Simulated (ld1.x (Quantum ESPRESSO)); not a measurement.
## LDA (PZ) PAW dataset for cerium, scalar-relativistic all-electron reference.

The input file (ld1.x (Quantum ESPRESSO) 7.5):

```
&input
   title='Ce', zed=58., rel=1, dft='PZ', iswitch=3,
   config='[Xe] 4f1 5d1 6s1 6p0',
   nld=4, rlderiv=2.85, eminld=-11.0, emaxld=5.0, deld=0.04
 /
 &inputp
   pseudotype=3, lpaw=.true., tm=.true., lloc=-2, rcloc=0.30,
   nlcc=.true., new_core_ps=.true., rcore=0.20,
   which_augfun='BESSEL', rmatch_augfun=0.25,
   file_pseudopw='Ce.UPF', file_wfcaegen='ae.wfc', file_wfcncgen='nc.wfc', file_beta='beta', file_chi='chi', file_wfcusgen='us.wfc'
 /
8
5S  1  0   2.00   0.00  1.90  2.15  0.0
6S  2  0   1.00   0.00  1.90  2.15  0.0
5P  2  1   6.00   0.00  2.25  2.60  0.0
6P  3  1   0.00   0.00  2.25  2.60  0.0
4D  3  2  10.00   0.00  0.30  0.35  0.0
5D  4  2   1.00   0.00  0.30  0.35  0.0
4F  4  3   1.00   0.00  1.15  1.60  0.0
4F  4  3   0.00   0.35  1.15  1.60  0.0
 &test
   configts(1)='4d10 4f1 5s2 5p6 5d1 6s1 6p0'
 /
```

Command:

```bash
ld1.x < Ce.in > Ce.out
```

The program printed (shortened: banner, matrices, multipoles, cross overlaps and the repeated all-electron block are left out):

```
[... start of the log left out ...]
     s(5S/5S) =  1.000000  <r> =   1.5139  <r2> =    2.5757  r(max) =   1.3697
     s(5P/5P) =  1.000000  <r> =   1.7552  <r2> =    3.4911  r(max) =   1.5327
     s(4D/4D) =  1.000000  <r> =   0.7447  <r2> =    0.6433  r(max) =   0.6551
     s(4F/4F) =  1.000000  <r> =   1.0948  <r2> =    1.5814  r(max) =   0.7061
     s(5D/5D) =  1.000000  <r> =   2.7227  <r2> =    8.7036  r(max) =   2.1480
     s(6S/6S) =  1.000000  <r> =   3.9388  <r2> =   17.3689  r(max) =   3.4975
     s(6P/6P) =  1.000000  <r> =   4.8927  <r2> =   26.8300  r(max) =   4.3800

     ------------------------ End of All-electron run ------------------------

     --------------------- Generating PAW atomic setup --------------------

      Generating local potential from pseudized AE potential:
      Matching radius rcloc =   0.3000
      Enforcing V''(0)=0 (lloc=-2)

      Local pseudo, rcloc= 0.298 Estimated cut-off energy=   333.08 Ry

      Computing core charge for nlcc:

       r > 0.20 : true rho core
      Core charge pseudized with two Bessel functions
      Integrated core pseudo-charge :  28.12
      Wfc-us  5S rcutus= 2.148  Estimated cut-off energy=    11.59 Ry
      Wfc-us  6S rcutus= 2.148  Estimated cut-off energy=    22.38 Ry
      Wfc-us  5P rcutus= 2.624  Estimated cut-off energy=    12.33 Ry
      Wfc-us  6P rcutus= 2.624  Estimated cut-off energy=    22.60 Ry
      Wfc-us  4D rcutus= 0.346  Estimated cut-off energy=  1654.97 Ry
      l=   2 integral=    0.000405192 r(ikk)     0.392411984

 %%%%%%%%%%%%%%%%%%%%%%%%%%%%%%%%%%%%%%%%%%%%%%%%%%%%%%%%%%%%%%%%%%%%%%%%%%%%%%
     Error in routine compute_chi (1):
     chi too large beyond r_c
 %%%%%%%%%%%%%%%%%%%%%%%%%%%%%%%%%%%%%%%%%%%%%%%%%%%%%%%%%%%%%%%%%%%%%%%%%%%%%%

     stopping ...
```

The run stopped because the function χ = (ε − T − V_loc)φ does not vanish beyond the cutoff radius.

The run took about 0.12 s on one core of a shared server CPU.
